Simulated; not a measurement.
Coulomb parameter of the 3d shell of the copper ion Cu2+ in the model configuration [Ar] 3d8 4p1, as a second difference U = [E(n + 1) + E(n - 1) - 2 E(n)] / (1)^2 with all orbitals relaxed. "Bare": the charge of the atom changes with n. "Screened": the 4p shell takes up the change at fixed total charge, which measures U(3d,3d) + U(4p,4p) - 2 U(3d,4p). Calculated with a radial shooting solver on a logarithmic mesh with Libxc functionals: scalar-relativistic Kohn-Sham, SCAN, spin-unpolarised, spherical densities, finite nucleus; meta-GGA in the generalised Kohn-Sham scheme; Fermi nuclear charge, rms radius 3.8823 fm. Estimate both.

Answer. U(bare) = 19.017 eV, U(screened by 4p) = 6.160 eV, against the Slater integral F0(3d,3d) = 29.208 eV with frozen orbitals.

Time and hardware: 5 timed runs behind this took 0.07 to 0.08 s of wall time each (median 0.07 s), on one thread (processor not recorded).
